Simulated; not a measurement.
Basis-set series for CH3BBrFO, SMILES `BOC(F)Br`. Charge 0, multiplicity 1. All single points use the PBE0-D4/def2-TZVP geometry. It is one conformer, not always the lowest.

```json
{"functional": "PBE0-D4", "basis": "def2-TZVPP", "functions": "214", "energy (Eh)": "-2813.55186", "HOMO (eV)": "-8.61", "LUMO (eV)": "-1.34"}
{"functional": "PBE0-D4", "basis": "def2-QZVPP", "functions": "407", "energy (Eh)": "-2813.61748", "HOMO (eV)": "-8.63", "LUMO (eV)": "-1.38"}
{"functional": "ωB97M-V", "basis": "def2-TZVPP", "functions": "214", "energy (Eh)": "-2813.88538", "HOMO (eV)": "-10.90", "LUMO (eV)": "0.60"}
{"functional": "ωB97M-V", "basis": "def2-QZVPP", "functions": "407", "energy (Eh)": "-2813.94846", "HOMO (eV)": "-10.92", "LUMO (eV)": "0.46"}
```

**Question.** Give the rows for def2-SVP. (An estimate is asked.)

**Answer.** The program gave:
```tsv
functional	basis	functions	energy (Eh)	HOMO (eV)	LUMO (eV)
PBE0-D4	def2-SVP	103	-2812.95496	-8.50	-1.21
ωB97M-V	def2-SVP	103	-2813.28203	-10.76	0.91
```

Positive LUMOs are unbound and depend on the basis. Scalar relativity is left out up to krypton.

Wall-clock times of runs on this molecule (8 atoms): PBE0-D4/def2-SVP single point, 0.9 s; PBE0-D4/def2-QZVPP single point, 5.5 s; wB97M-V/def2-TZVPP single point, 8 s; PBE0-D4/def2-TZVP vibrational analysis, 87 s. They ran on 4 threads of Arm Neoverse V2. The hosts were shared, so the times are rough. The program was a development build.
